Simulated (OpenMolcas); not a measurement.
W5+ (d1) in a complex was computed by SS-CASPT2, IPEA 0.25 Eh, imaginary shift 0.1 Eh with the d shell active (OpenMolcas, ANO-RCC-VTZP on the metal). Its lowest spin-free states, and all those of the highest spin:

```csv
2S+1,Degeneracy,E (cm-1)
2,3,0
2,2,69250
```

Is the site octahedral, tetrahedral or cube-like, axial, or of lower symmetry?

The states with 2S+1 = 2 have orbital degeneracies 3, 2. Threefold states need a cubic site. For d1 at this spin an octahedron puts the threefold T2 below the twofold E and a tetrahedron or cube puts the twofold E below the threefold T2, so the site is octahedral. The first gap at this spin, 69200 cm-1, is |10Dq| in ligand-field theory. The run had W5+ with 6 ligands (cyanide (C-bound)) in octahedral coordination (Oh) at 2 Å. A charge of +0.167 e stands 2.4 Å behind each ligand. Ligand basis ANO-RCC-VDZP.

Roots that are degenerate in the reference are averaged as groups; the widest CASPT2 spread within a group is 130 cm-1 (the 3-fold group of multiplicity 2 near 0 cm-1 above the lowest state of its run). Shifts and gaps below about the spread of the groups concerned are not significant. Over all roots computed the reference weight is 0.53; a low but even weight reflects the number of correlated electrons. An orbital triplet at a regular site is open to Jahn-Teller coupling, which can distort the site and quench the lowest spin-orbit gaps and is left out. The least metal-like active orbital is 66 % on the metal (Löwdin) and no ligand orbital is active, so the numbers are rough. Ligand-to-metal charge-transfer states are missing. With one d shell and no ligand orbital active, 10Dq can be off by a tenth or more. No π* orbital is active, which lowers the field, and the bond length is a model value, so 10Dq can be off either way by tens of per cent, and charge-transfer states below the high d-d states are missing. No measured value stands beside these numbers; the geometry is a model, was not optimised and need not be the one that this ion takes.

The OpenMolcas run behind this (13 atoms in its input) took 2.8 min of wall time on one thread of Intel Xeon Platinum 8488C (Sapphire Rapids). The command was `OMP_NUM_THREADS=1 MOLCAS_MEM=2457 MOLCAS_PROJECT=a pymolcas a.inp > a.log`. The host was shared with other jobs.
